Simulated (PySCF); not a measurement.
Spectrum to structure. Method: TDDFT CAM-B3LYP/def2-SVPD, vertical, gas phase, core orbitals frozen in the response (PySCF 2.14.0, density-fitted response routines). Geometries: GFN2-xTB, one conformer each.

```tsv
state	E (eV)	f	main configurations (H = HOMO, L = LUMO)
S1	3.32	0.055	H→L (49%), H→L+1 (27%), H-1→L (17%)
S2	3.74	0.135	H→L (41%), H-1→L (34%), H→L+1 (21%)
S3	3.76	0.0022	H-2→L (95%)
S4	3.98	0.016	H-3→L (86%)
S5	4.19	0.0059	H-2→L+1 (91%)
S6	4.36	0.176	H→L+1 (49%), H-1→L (42%)
S7	4.38	0.0018	H-3→L+1 (96%)
S8	4.70	0.298	H-1→L+1 (85%)
```

Triplets computed (Tamm–Dancoff): 2.09, 2.78, 2.94 eV.

**Question.** Which structure fits?
A. `FC(F)[C@@H]1C=CC(=S)C1`
B. `FC1(F)[C@@H]2CC(=S)[C@H]1C2`
C. `C=Cc1pcpc(F)p1`

**Answer.** C. Its S1, at 3.32 eV, is the highest among the candidates; the nearest of the others has S1 at 2.58 eV. S1 is HOMO→LUMO (49%), HOMO→LUMO+1 (27%), HOMO-1→LUMO (17%). Löwdin shares by element: HOMO carbon 49% or more, phosphorus 14% or more (atoms not listed hold the other 37%); LUMO phosphorus 36% or more, carbon 29% or more (atoms not listed hold the other 34%). At the same level the other candidates give, for their lowest levels:
- `FC1(F)[C@@H]2CC(=S)[C@H]1C2`: 2.58 eV (f 0.000); 5.69 eV (f 0.300); 6.36 eV (f 0.079); 6.41 eV (f 0.009); 6.77 eV (f 0.011); T1 2.13 eV; HOMO -7.93, LUMO -1.10 eV
- `FC(F)[C@@H]1C=CC(=S)C1`: 2.31 eV (f 0.000); 4.73 eV (f 0.467); 5.98 eV (f 0.001); 6.16 eV (f 0.057); 6.35 eV (f 0.005); T1 1.91 eV; HOMO -7.87, LUMO -1.66 eV

The values belong to the conformer `[CH2:1]=[CH:2][c:3]1[p:4][cH:5][p:6][c:7]([F:8])[p:9]1`: C1–C2–C3–P4 180°.

Timing: 3 timed runs behind this (TDDFT CAM-B3LYP/def2-SVPD; inputs of 13 to 15 atoms) needed 78 s to 1.8 min of wall time each, on one thread of Arm Neoverse N1 or Intel Xeon. The hosts were shared with other jobs, which can slow a run.
